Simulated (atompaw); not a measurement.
# LDA (PW92) PAW (atompaw) dataset for Cl (Z = 17), scalar-relativistic all-electron reference.

atompaw 4.2.0.5 was run on this input:

```
Cl 17
LDA-PW scalarrelativistic loggrid 1500 logderivrange -4 5 226
3 3 0 0 0 0
3 0 1.5
3 1 5.5
0 0 0
c
c
v
c
v
2
1.75 1.50 1.25 1.30
y
1.6
n
y
-0.1
n
y
-0.1
n
custom rrkj gramschmidtortho sinc
3 0 ultrasoft
1.75
1.05
1.75
1.75
1.75
PWSCFOUT
UPFDX 0.0125d0 UPFXMIN -7.d0 UPFZMESH 17.d0
END
```

Command:

```bash
atompaw < Cl.input > Cl.log
```

Resulting log (summary file):

```
Completed calculations for Cl (AE)

 Exchange-correlation type: LDA, Perdew-Wang correlation

 Radial integration grid is logarithmic
 r0 =   4.7245608E-04 h =   8.0317534E-03   n =      1500 rmax =   8.0000000E+01

 Scalar relativistic calculation

 AEatom converged in  31 iterations
   nz     =  17.00
   delta  =       1.912811233940E-16

 All Electron Orbital energies:
  n  l      occupancy      energy
  1  0      2.0000000E+00 -2.0157671E+02
  2  0      2.0000000E+00 -1.8550005E+01
  3  0      1.5000000E+00 -1.5452153E+00
  2  1      6.0000000E+00 -1.4132080E+01
  3  1      5.5000000E+00 -6.5946448E-01

 Total energy
   Total                    :     -919.79252667937988

 ---
 Completed calculations for Cl (SC)

 Exchange-correlation type: LDA, Perdew-Wang correlation

 Radial integration grid is logarithmic
 r0 =   4.7245608E-04 h =   8.0317534E-03   n =      1500 rmax =   8.0000000E+01

 Scalar relativistic calculation

 SCatom converged in   2 iterations
   nz     =  17.00
   delta  =       3.454117411114E-17

 Valence Electron Orbital energies:
  n  l      occupancy      energy
   3  0      1.5000000E+00 -1.5452153E+00
   3  1      5.5000000E+00 -6.5946448E-01

 Total energy
   Total                    :     -919.79252667279104
   Valence                  :      -76.03467846662389

 PAW parameters:
       lmax =            2
         rc =    1.7624090472681320
        irc =         1025
   rc_shape =    1.5008023540904192
    rc_vloc =    1.2576444026125246
    rc_core =    1.3091970412564662
   Vloc: Non norm-conserving form with l= 3;e=   0.0000E+00
   Projector type: RRKJ pseudization + Gram-Schmidt ortho.
   Sinc^2 compensation charge shape zeroed at   1.5008E+00

 Number of basis functions     5
 No.   n  nodes  l      Energy         Cp coeff         Occ
  1    3    2    0   -0.1545215E+01  0.1000000E+01  0.1500000E+01
  2  999    3    0    0.1600000E+01 -0.1202405E+00  0.0000000E+00
  3    3    1    1   -0.6594645E+00  0.1000000E+01  0.5500000E+01
  4  999    2    1   -0.1000000E+00  0.2202641E-02  0.0000000E+00
  5  999    0    2   -0.1000000E+00  0.1000000E+01  0.0000000E+00

 Eigenvalues of overlap operator (in the basis of projectors):
    1        1.57366706E-01
    2        1.94062224E-01
    3        1.64819446E+00
    4        4.46727146E+00
    5        3.66960573E+01

 Orbital leakage outside PAW augmentation regions
   orb  is_core?  %out_of_sphere
   1 0    T           0.00
   2 0    T           0.00
   3 0    F          30.10
   2 1    T           0.01
   3 1    F          46.34

 Summary of PAW energies
   Total valence energy     :    -76.03472094880777
   Smooth energy            :     23.56426250949959
   One center               :    -99.59898345830736
   Smooth kinetic           :     13.12532716623270
   Vloc energy              :     -2.29746296721217
   Smooth exch-corr         :     -6.93564977489232
   One-center xc            :    -46.44262116881067

  Detected negative values for pseudo core + nhat
    which may cause trouble
  Please try reducing rc_core and or adjusting compensation charge shape
```

The run took about 1.6 s on one core of a shared server CPU.
